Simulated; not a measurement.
Calculated with an electronic-structure code (gas phase, PBE0-D4/def2-TZVP geometries, no zero-point term in ΔE). CCSD(T)/CBS is the MP2 limit (def2-TZVPP, def2-QZVPP) plus CCSD(T) − MP2 in def2-TZVPP, frozen cores. This one scheme is used for every species. DFT in def2-TZVPP. One conformer a species, not always the lowest.

`O[SiH](O)CF` + NH₃ → `NC[SiH](O)O` + H–F  (substitution at a C–F bond)

(1) Is it downhill or uphill in electronic energy at CCSD(T)/CBS, and by how much? (Best estimate.)

(2) What do these levels give: PBE0-D4, ωB97X-V, ωB97M-V, PBE, r2SCAN, PBE0, HF/def2-TZVPP, MP2/def2-TZVPP, SCS-MP2/def2-TZVPP, CCSD/def2-TZVPP, CCSD(T)/def2-TZVPP, CCSD/CBS(def2)? (Best estimate.)

Largest T1 diagnostic among the species: 0.011.

Results:

(1) The program gave: Downhill: ΔE = -6.5 kcal/mol.

(2) The calculation gave: PBE0-D4 -6.0, ωB97X-V -4.2, ωB97M-V -4.7, PBE -4.2, r2SCAN -3.7, PBE0 -5.2, HF/def2-TZVPP -1.0, MP2/def2-TZVPP -8.1, SCS-MP2/def2-TZVPP -6.1, CCSD/def2-TZVPP -5.7, CCSD(T)/def2-TZVPP -6.3, CCSD/CBS(def2) -5.9 kcal/mol.

In def2-TZVPP, CCSD(T) changes the Hartree–Fock value by −5.2 kcal/mol (the triples alone add −0.6 kcal/mol) and MP2 changes it by −7.1 kcal/mol. From PBE to PBE0 (25 % exact exchange), in def2-TZVPP and without D4, ΔE moves by −1.0 kcal/mol. The D4 term adds −1.6 kcal/mol with B3LYP and −0.8 kcal/mol with PBE0; it sums over pairs of atoms, weighted by their polarisabilities, and B3LYP, whose exchange is more repulsive, gets the larger term.

B3LYP here is the variant with VWN-RPA as its local correlation; programs differ in this.

Wall-clock times of runs on species here (2 to 12 atoms): B97M-V/def2-TZVPP single point (2 runs), 0.45 to 1.2 s each on 2 threads; PBE0-D4/def2-TZVP vibrational analysis (2 runs), 1.2 to 7.5 s each on 2 threads; wB97M-V/def2-TZVPP single point (4 runs), 0.55 to 12 s each on 2 to 4 threads; CCSD(T)/def2-TZVPP single point (4 runs), 0.25 s to 3.7 min each on 2 to 4 threads. They ran on AMD EPYC 7R13 or Arm Neoverse V1 (where recorded). Some hosts were shared, so the times are rough. The program was a development build.
